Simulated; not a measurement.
Species: sum formula GeH4Te4, charge 0, multiplicity 1. SMILES: [TeH][Ge]([TeH])([TeH])[TeH]
Structure (B3LYP-D3(BJ)/def2-TZVP minimum search):
```
Ge
Te 1 2.5873
H 2 1.6643 1 92.28
Te 1 2.5876 2 108.05 3 76.37
H 4 1.6656 1 92.00 2 -177.07
Te 1 2.5885 2 113.17 3 -41.83
H 6 1.6645 1 91.80 2 -66.57
Te 1 2.5907 2 106.24 3 -168.75
H 8 1.6651 1 91.91 2 71.35
```
Charge 0, spin multiplicity 1.

Wanted: vertical ionisation energy (to the doublet state of charge +1; each state is the SCF solution reached for its spin), in eV. Cores are frozen in the correlated levels unless marked. UHF or UKS for open shells. No spin-orbit coupling. Frozen are the shells of the preceding noble gas and the d and f shells that filled before the atom's block. In def2 rows, elements after Kr have scalar-relativistic effective core potentials. Basis-set limits of correlation are two-point, X^-3; Hartree-Fock from the larger set. [CCSD(T)-MP2]/basis is that difference in the basis named.

| level | program | vertical ionisation energy (eV) |
|---|---|---|
| HF/def2-SVPD | unnamed code | 7.48 |
| HF/def2-TZVPPD | unnamed code | 7.46 |
| SVWN5/def2-TZVPD | unnamed code | 7.71 |
| PBE/def2-TZVPD | unnamed code | 7.53 |
| r2SCAN/def2-TZVPD | unnamed code | 7.73 |
| PBE0/def2-TZVPD | unnamed code | 7.94 |
| BHLYP/def2-TZVPD | unnamed code | 8.12 |
| CAM-B3LYP/def2-TZVPD | unnamed code | 8.22 |
| wB97M-V/def2-TZVPD | unnamed code | 8.25 |
| wB97X-V/def2-TZVPD | unnamed code | 8.32 |
| B2PLYP/def2-TZVPD | unnamed code | 8.06 |
| MP2/def2-SVPD | unnamed code | 8.12 |
| MP2/def2-TZVPPD | unnamed code | 8.26 |
| RI-MP2/def2-QZVPPD | unnamed code | 8.35 |
| RI-MP2/CBS(def2-TZVPPD,def2-QZVPPD) | unnamed code | 8.43 |
| SCS-MP2/def2-SVPD | unnamed code | 8.08 |
| SCS-MP2/def2-TZVPPD | unnamed code | 8.23 |
| CCSD/def2-SVPD | unnamed code | 8.00 |
| CCSD/def2-TZVPPD | unnamed code | 8.16 |
| RI-MP2/CBS(def2-TZVPPD,def2-QZVPPD)+[CCSD(T)-MP2]/def2-SVPD | unnamed code | 8.29 |
| RI-MP2/CBS(def2-TZVPPD,def2-QZVPPD)+[CCSD(T)-MP2]/def2-TZVPPD | unnamed code | 8.33 |
